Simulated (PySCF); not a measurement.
Compound: C4H5F3.
InChI=1S/C4H5F3/c1-2-3-4(5,6)7/h2H,1,3H2

Torsions of this conformer, `[CH2:1]=[CH:2][CH2:3][C:4]([F:5])([F:6])[F:7]`: C1–C2–C3–C4 128°, C2–C3–C4–F5 179°.

The closed-shell ground state was solved at several levels (PySCF, density fitting, gas phase, non-relativistic). One conformer (not necessarily the lowest) at the PBE0-D3(BJ)/def2-SVP geometry, without solvent, vibrations or thermal averaging.

```tsv
level	basis functions	total energy (Eh)	HOMO (eV)	LUMO (eV)	gap (eV)	dipole (D)
PBE/pcSseg-2	322	-454.6641	-6.87	-1.32	5.55	2.08
PBE0/pcSseg-1	144	-454.4480	-8.02	-0.16	7.86	2.17
B3LYP/pcJ-1	239	-454.9672	-7.77	-0.39	7.38	2.17
```

(1) What might CAM-B3LYP/def2-SVPD (189 basis functions) give for the same quantities?

(2) Over all these levels, which gives the widest orbital gap and which the narrowest?

(3) How far do the dipole and the HOMO energy spread over the levels?

## Answers

(1) Total energy -454.4899 Eh, HOMO -9.43 eV, LUMO 0.84 eV, gap 10.27 eV, dipole 2.34 D.

(2) CAM-B3LYP/def2-SVPD (range-separated hybrid) has the widest, 10.27 eV, and PBE/pcSseg-2 (GGA) the narrowest, 5.55 eV. Functional and basis both differ between the two, so the spread mixes both effects.

(3) The dipole runs from 2.08 to 2.34 D (mean 2.19 D) and the HOMO from -9.43 to -6.87 eV.

Wall time of the runs with 12 atoms in the input: PBE0/pcSseg-1 NMR shielding, 12 s; TDDFT CAM-B3LYP/def2-SVPD, 31 s; B3LYP/pcJ-1 indirect spin-spin coupling, 42 s; PBE/pcSseg-2 NMR shielding, 60 s. They ran on one thread of Arm Neoverse V2 (where recorded). This isn't a like-for-like benchmark. Some hosts were shared with other jobs.
